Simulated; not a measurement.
System: VF$_{3}$, net charge 0, triplet state. The spin state was set by rule; other spins were not relaxed. 
Coordinates optimised at B3LYP-D3(BJ)/def2-TZVP:
SMILES: [F][V]([F])[F]
```xyz
4

V      0.0427    -0.0079    -0.0072
F      1.7339    -0.3206    -0.2933
F     -0.8047    -0.4085     1.4795
F     -1.0384     0.7493    -1.1677
```
Charge 0, spin multiplicity 3.

Property: vertical electron affinity (to the quartet state of charge -1; a negative value means that the extra electron is unbound and the number depends on the basis; each state is the SCF solution reached for its spin; for the triplet the Hartree-Fock reference is unstable and T1 is 0.029), in eV. Cores are frozen in the correlated levels unless marked. UHF or UKS for open shells. No spin-orbit coupling. Frozen are the shells of the preceding noble gas and the d and f shells that filled before the atom's block. Non-relativistic. Anions need diffuse functions: def2-D sets add few. 

```tsv
level	program	vertical electron affinity (eV)
SVWN5/def2-TZVPD	unnamed code	1.38
PBE/def2-TZVPD	unnamed code	?
r2SCAN/def2-TZVPD	unnamed code	?
B3LYP/def2-TZVPD	unnamed code	1.44
PBE0/def2-TZVPD	unnamed code	1.44
BHLYP/def2-TZVPD	unnamed code	?
CAM-B3LYP/def2-TZVPD	unnamed code	1.54
wB97M-V/def2-TZVPD	unnamed code	1.38
wB97X-V/def2-TZVPD	unnamed code	1.31
wB97X/def2-TZVPD	unnamed code	?
B2PLYP/def2-TZVPD	unnamed code	1.31
CCSD/def2-SVPD	unnamed code	1.38
```

Question: What belongs in the gaps?

Answer: 
- PBE/def2-TZVPD, vertical electron affinity (eV): 1.15
- r2SCAN/def2-TZVPD, vertical electron affinity (eV): 1.24
- BHLYP/def2-TZVPD, vertical electron affinity (eV): 1.51
- wB97X/def2-TZVPD, vertical electron affinity (eV): 1.30
